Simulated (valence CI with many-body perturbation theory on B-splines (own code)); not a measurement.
Values are calculated unless marked as measured or tabulated.
# Run record, Db XCIX

Method: configuration interaction combined with many-body perturbation theory (CI+MBPT): five valence electrons over a frozen Dirac-Fock core [He], radial functions for each j: 9 s, 9 p, 8 d, 6 f, 3 g, 1 h, with the one-electron correlation potential Σ1 (screened to all orders), the two-electron term Σ2, the three-electron term Σ3, Breit, model QED; selected single and double excitations, second order for the rest (own B-spline code, finite nucleus).

Command, and the settings that its task file holds:

```sh
python run_cv.py task.json out
```

```
atom Db  Z=105  mass_number=268  rms_radius_fm=5.9599
core [He]
valence 2s2 2p3
avg = 1
basis = M
breit = 1
cap = 40000
capref = 1200
cscale = 1
de = 0.0
dress = 0
eps = 2e-08
h = 0.27
hh = 1
l2 = 3
lcore = 6
maxit = 60
n2 = 5
natural = 1
nlev = 45
nno = [5, 5, 5, 4, 2, 1]
nroot = 26
nsp = [4, 4, 3, 2, 1, 0]
pt2 = 1
qed = 1
rpa = 1
s1 = 1
s2 = 1
s3 = 1
screen = 1
tol = 2e-05
```

It took 2.8 min on 1 thread of Arm Neoverse V1, with other jobs on the host.

Log. The first blocks belong to the next ion, which gives the ionisation energy. Fields: 2J, parity (1 odd), roots, reference size, generating configurations, candidates as configurations/state functions, variational space P, stored matrix elements, Davidson steps; e2 is the range of second-order energies in hartree. The first line gives the box (bohr), its intervals, the orbitals and the steps of their self-consistent field. Window is the range of levels sought, series limit the energy at which the first omitted orbital would enter, core excitation an estimate of the first excitation out of the core, left out the lowest levels not solved, and shifts from estimates the range by which levels moved from their first estimate, all in cm⁻¹.

```
rmax 0.9 intervals 52 orbitals 63 references ['2s2 2p3', '2s 2p4', '2p5'] scf 2 t 0.5
2J=0 par=0 roots 2 ref 28 generators 3 cand 3355/4621 P 1967/2792 nnz 1e+06 it 4
2J=0 par=0 roots 2 ref 28 generators 3 cand 1414/1857 P 2225/3200 nnz 1.4e+06 it 4
   second order: generators 4 cand 1156/1449 e2 -0.00001 -0.00000
reference levels 591, estimated 344, window 221300813 1/cm; series limit 239861331, core excitation 1061511076
2J=3 par=1 roots 17 ref 100 generators 12 cand 28104/192614 P 2119/7995 nnz 4.8e+06 it 5
2J=3 par=1 roots 17 ref 100 generators 13 cand 27960/198064 P 7483/39997 nnz 7.4e+07 it 7
   second order: generators 18 cand 28260/229445 e2 -0.00680 -0.00127
2J=5 par=1 roots 11 ref 85 generators 8 cand 27290/232433 P 1929/7994 nnz 5.5e+06 it 5
2J=5 par=1 roots 11 ref 85 generators 9 cand 27196/234451 P 6568/39998 nnz 8.1e+07 it 5
   second order: generators 14 cand 28370/292773 e2 -0.00608 -0.00349
2J=1 par=1 roots 12 ref 66 generators 10 cand 24107/104732 P 2863/7999 nnz 4e+06 it 5
2J=1 par=1 roots 12 ref 66 generators 11 cand 23209/104980 P 10505/39997 nnz 6.8e+07 it 5
   second order: generators 16 cand 20941/97761 e2 -0.00140 -0.00018
2J=5 par=0 roots 13 ref 67 generators 10 cand 29057/237746 P 2096/7994 nnz 5.4e+06 it 5
2J=5 par=0 roots 13 ref 67 generators 10 cand 27826/232754 P 6876/39995 nnz 8e+07 it 8
   second order: generators 15 cand 28871/291917 e2 -0.00688 -0.00290
2J=1 par=0 roots 13 ref 56 generators 11 cand 24172/104951 P 2904/8000 nnz 4.2e+06 it 5
2J=1 par=0 roots 13 ref 56 generators 11 cand 22298/99507 P 10645/39999 nnz 6.7e+07 it 7
   second order: generators 16 cand 20090/92050 e2 -0.00146 -0.00016
2J=3 par=0 roots 16 ref 77 generators 10 cand 28151/192908 P 2043/7997 nnz 5.5e+06 it 8
2J=3 par=0 roots 16 ref 77 generators 10 cand 27055/188348 P 7371/39993 nnz 7.5e+07 it 8
   second order: generators 16 cand 28921/225128 e2 -0.00616 -0.00234
2J=7 par=1 roots 6 ref 54 generators 5 cand 19291/180766 P 1904/7999 nnz 5e+06 it 5
2J=7 par=1 roots 6 ref 54 generators 5 cand 18122/175310 P 5853/39989 nnz 9.7e+07 it 5
   second order: generators 9 cand 21051/250871 e2 -0.00268 -0.00095
2J=7 par=0 roots 5 ref 35 generators 4 cand 16770/164727 P 1850/7996 nnz 5.2e+06 it 5
2J=7 par=0 roots 5 ref 35 generators 5 cand 18200/182051 P 5615/39974 nnz 1e+08 it 5
   second order: generators 6 cand 16202/186600 e2 -0.00179 -0.00061
2J=9 par=0 roots 2 ref 16 generators 2 cand 8637/75879 P 1773/7998 nnz 5.8e+06 it 5
2J=9 par=0 roots 2 ref 16 generators 2 cand 7636/70391 P 4295/30924 nnz 9.8e+07 it 5
   second order: generators 3 cand 8427/93580 e2 -0.00007 -0.00003
2J=9 par=1 roots 2 ref 22 generators 2 cand 10164/106182 P 1694/7991 nnz 5.7e+06 it 5
2J=9 par=1 roots 2 ref 22 generators 4 cand 15022/176913 P 5147/39999 nnz 1.4e+08 it 5
   second order: generators 5 cand 14828/182497 e2 -0.00009 -0.00007
left out: unestimated 264571345, estimated 265302090, shifts from estimates -244 to 130
operators 0.2
```

The Davidson iterations converged.

No measured spectrum was set against this ion. As an estimate, large intervals hold to a few tenths of a per cent, small ones and those within an open d or f shell to about a per cent. Among the levels kept, up to 1500 cm⁻¹ of a level comes from second order outside the variational space, and about a tenth of that is noise between levels of different J, which matters for small intervals.

```yaml
Valence_energy: -7903.898 hartree
Ionisation_energy: "35334 eV (NIST: 35300 ± 500 eV (theoretical))"
Reference_configurations_for_the_orbitals: 2s2 2p3, 2s 2p4, 2p5
Radial_orbitals: 63
Box_radius: 0.8514 bohr
Largest_variational_space: 39999
Lowest_levels: (2s^2 2p1/2^2 2p3/2) J=3/2 0, (2s^2 2p1/2 2p3/2^2) J=3/2 7789, (2s^2 2p1/2 2p3/2^2) J=5/2 7804, (2s^2 2p1/2 2p3/2^2) J=1/2 7905, (2s 2p1/2^2 2p3/2^2) J=5/2 8399, (2s 2p1/2^2 2p3/2^2) J=1/2 8580, (2s 2p1/2^2 2p3/2^2) J=3/2 8583, (2s^2 2p3/2^3) J=3/2 15739, (2s 2p1/2 2p3/2^3) J=3/2 [a] 16253, (2s 2p1/2 2p3/2^3) J=5/2 16293, (2s 2p1/2 2p3/2^3) J=3/2 [b] 16426, (2s 2p1/2 2p3/2^3) J=1/2 16427, (2p1/2^2 2p3/2^3) J=3/2 17101, (2s^2 2p1/2^2 3s) J=1/2 17114 eV
```

Levels are named by their leading jj configuration (3d3/2^4 stands for four electrons in 3d with j = 3/2), which in mixed levels can hold well under half, so a name can repeat and another be missing. Letters in brackets count levels of one name in rising energy.
